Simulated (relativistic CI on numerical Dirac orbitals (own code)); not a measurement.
## Radial parameters of Lv23+

Method of calculation: Dirac-Coulomb-Breit CI, KLI orbitals optimised for each configuration, model QED (radiative potential, 1s self-energy scaled to tabulated hydrogen-like ionisation energies up to Z = 110 and extrapolated), unscaled Slater integrals (own radial code, finite nucleus).

Slater integrals F^k, G^k are unscaled and averaged over j, outside the closed core [Xe] 4f14 5d10 6p6; ζ comes from projecting the Hamiltonian with its Breit term on Σ l·s of the shell.

- 5f7 6s2: F^2(5f,5f) = 174430, F^4(5f,5f) = 118420, F^6(5f,5f) = 89043, ζ(5f) = 22806 cm⁻¹; <r>(5f) = 0.585, <r^2>(5f) = 0.39 (bohr units).
- 5f9: F^2(5f,5f) = 173220, F^4(5f,5f) = 117540, F^6(5f,5f) = 88351, ζ(5f) = 22354 cm⁻¹; <r>(5f) = 0.5893, <r^2>(5f) = 0.3958 (bohr units).
- 5f8 6s: F^2(5f,5f) = 173820, F^4(5f,5f) = 117980, F^6(5f,5f) = 88697, ζ(5f) = 22579, G^3(5f,6s) = 66634 cm⁻¹; <r>(5f) = 0.5871, <r^2>(5f) = 0.3929, <r>(6s) = 0.7739, <r^2>(6s) = 0.6644 (bohr units).

Averages of the first 6 configurations, taken without configuration mixing, which lowers the lowest level and can move excited configurations by several eV; other configurations of the list can lie among them:

| Configuration | Parity | States | Average energy above the lowest level (eV) |
| --- | --- | --- | --- |
| 5f7 6s2 | odd | 3432 | 36.0 |
| 5f9 | odd | 2002 | 113.9 |
| 5f8 6s | even | 6006 | 73.5 |
| 5f8 7s | even | 6006 | 369.3 |
| 5f5 6s2 7s2 | odd | 2002 | 570.5 |
| 5f7 7s2 | odd | 3432 | 635.2 |

Run time: the run behind this took 1.8 s of wall time on one thread (processor not recorded).
